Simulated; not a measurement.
At I, 85 electrons, occupied as [Hg] 6p(up 2.875, down 2.125) (fractional occupations, a model configuration).

Method: non-relativistic Kohn-Sham, TPSS, spin-polarised, spherical densities, point nucleus; meta-GGA in the generalised Kohn-Sham scheme; relativity is left out, which matters for an element this heavy; computed with a radial shooting solver on a logarithmic mesh with Libxc functionals.

Energy parts (eV):
| part | energy |
|---|---|
| total | -578793.80 |
| kinetic | 578665.13 |
| electron-nucleus | -1375981.87 |
| Hartree | 228962.68 |
| exchange-correlation | -10439.74 |

Orbitals (lengths in bohr, moments of r in powers of bohr; <r^-3> diverges for s and p1/2):
orbital   occ.  eigenvalue (eV)  <r^-3>      <r^2>       <r^4>
1s up        1        -85204.64       -  0.0004231   4.509e-07
1s down      1        -85204.63       -  0.0004231   4.509e-07
2s up        1        -14485.24       -   0.006542  0.00007162
2s down      1        -14485.23       -   0.006542  0.00007162
2p up        3        -13965.90   21940   0.004817  0.00004465
2p down      3        -13965.89   21940   0.004817  0.00004465
3s up        1        -3515.742       -    0.03995    0.002369
3s down      1        -3515.735       -    0.03995    0.002369
3p up        3        -3267.121    4870    0.03663    0.002077
3p down      3        -3267.113    4870    0.03663    0.002077
3d up        5        -2804.622   876.8    0.02798    0.001355
3d down      5        -2804.614   876.8    0.02798    0.001355
4s up        1        -814.9633       -     0.1857     0.04920
4s down      1        -814.9531       -     0.1857     0.04920
4p up        3        -703.8757    1197     0.1885     0.05189
4p down      3        -703.8636    1197     0.1885     0.05189
4d up        5        -498.6900   194.2     0.1927     0.05764
4d down      5        -498.6757   194.2     0.1927     0.05763
4f up        7        -219.0221   46.41     0.1983     0.07315
4f down      7        -219.0048   46.41     0.1983     0.07314
5s up        1        -149.3745       -     0.8681       1.071
5s down      1        -149.3338       -     0.8681       1.070
5p up        3        -110.2544   241.3     0.9815       1.404
5p down      3        -110.2140   241.2     0.9813       1.403
5d up        5         -44.8935   29.22      1.402       3.152
5d down      5         -44.8242   29.27      1.398       3.126
6s up        1         -15.3728       -      5.550       46.49
6s down      1         -14.9086       -      5.545       46.63
6p up    2.875          -7.0950   24.18      8.173       108.6
6p down  2.125          -6.6363   24.06      8.295       113.3

The highest occupied level is 6p down at -6.636 eV. The spin density at the nucleus is -0.2758 e/bohr^3 (1s -0.0150, 2s 0.0093, 3s 0.0153, 4s 0.0160, 5s 0.0718, 6s -0.3732). Virial ratio -V/T = 2.00022. Spin moment in Bohr magnetons: 0.75.

The calculation behind this took 0.23 s (wall time) on one thread (processor not recorded).
